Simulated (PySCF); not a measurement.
Computed with M06-2X/def2-TZVP // B3LYP-D3(BJ)/def2-SVP (PySCF). Isolated molecules, 0 K electronic values unless said otherwise. One relaxed conformer stands for a flexible species; it need not be the lowest. Delta-SCF ions had no search for a lower state. Excitations are Tamm–Dancoff values on a coarser integration grid. The basis has no diffuse functions, so Rydberg states are missing or too high.

Reference species: [B(CH3)3(CH3OH)] (neutral, multiplicity 1).

```json
{
 "vertical ionisation energy (Delta-SCF)": "9.84 eV",
 "HOMO": "-8.90 eV",
 "T1 excitation (TDA)": "7.12 eV"
}
```

Changed species: [B(CH3)3(N(CH3)3)] (adduct with N(CH3)3; the reference has adduct with CH3OH).

Q: Give the shifts of the vertical ionisation energy (Delta-SCF), HOMO and T1 excitation (TDA).

A: the vertical ionisation energy (Delta-SCF) falls by 0.44 eV, to 9.40 eV; the HOMO increases by 0.35 eV, to -8.55 eV; the T1 excitation (TDA) increases by 0.43 eV, to 7.55 eV.
